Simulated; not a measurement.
Frontier orbitals of CH$_{4}$BFGe (`[F][GeH]1[BH][CH2]1`).

| atom | x (Å) | y (Å) | z (Å) |
| --- | --- | --- | --- |
| F1 | 2.3227 | 1.1413 | 0.5777 |
| Ge2 | 0.8982 | 0.1733 | 0.8290 |
| B3 | -0.8685 | 0.6967 | 0.1594 |
| C4 | -0.8261 | -0.5147 | -0.6424 |
| H5 | 1.4871 | -1.2350 | 1.0308 |
| H6 | -1.3373 | 1.7776 | 0.0339 |
| H7 | -0.4249 | -1.4843 | -0.3428 |
| H8 | -1.2512 | -0.5550 | -1.6456 |

Charge 0, multiplicity 1. Correlated methods include outer-core shells of Ge, which these sets cover unevenly. Scalar relativity is left out up to krypton. Geometry: relaxed with PBE0-D4/def2-TZVP. Basis def2-TZVPP, the Gaussian-basis code of the program.

Orbital energies of one run (eV). Highest occupied ones, from the top: -9.41, -10.96, -13.15, -13.37, -14.48, -14.65, -15.48, -16.43, -18.61, -22.95, -34.58, -37.09, -37.21, -37.22. Empty: 0.33, 1.22, 2.39, 2.84, 3.18, 3.92.

(1) Which functional gave them?
A. CAM-B3LYP
B. ωB97X-V
C. revPBE
D. r2SCANh

## Answers

(1) B. HOMO energies: ωB97X-V -9.41, CAM-B3LYP -8.48, revPBE -6.25, r2SCANh -6.88 eV.

Wall-clock times of runs on this molecule (8 atoms): PBE0-D4/def2-TZVPP single point, 2.8 s; wB97X-V/def2-TZVPP single point, 8 s; PBE0-D4/def2-TZVP relaxation, 30 s; PBE0-D4/def2-TZVP vibrational analysis, 1.7 min. They ran on 2 threads of Arm Neoverse V2. The hosts were shared with other jobs. The program was a development build.
